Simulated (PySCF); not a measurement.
# Name the molecule from its bond curve

A diatomic of charge 0 contains Th. Its triplet curve at PBE in a double-zeta basis (spin-free X2C with a Gaussian nucleus, PySCF), in eV from the separated fragments:

| R (Å) | E (eV) |
| --- | --- |
| 2.269 | -2.149 |
| 2.375 | -2.843 |
| 2.481 | -3.235 |
| 2.560 | -3.382 |
| 2.639 | -3.433 |
| 2.718 | -3.411 |
| 2.824 | -3.299 |
| 2.956 | -3.076 |
| 3.114 | -2.752 |
| 3.325 | -2.310 |

The fit gives ωe = 348 cm⁻¹ and the rotational constant Bₑ = 0.09604 cm⁻¹.

**Question.** Which atom is the partner?

**Answer.** The minimum lies at 2.651 Å, so the reduced mass is 16.8576 u Å² cm⁻¹/(Bₑ·Re²) = 24.98 u. With Th at 232.04 u the partner weighs about 28.0 u: Si. The molecule is ThSi.

Spin–orbit coupling is left out, which matters for elements this heavy, above all for dissociation energies. The state is the lowest single determinant that the PBE0 search found; with open d or f shells the true ground state can be another one.
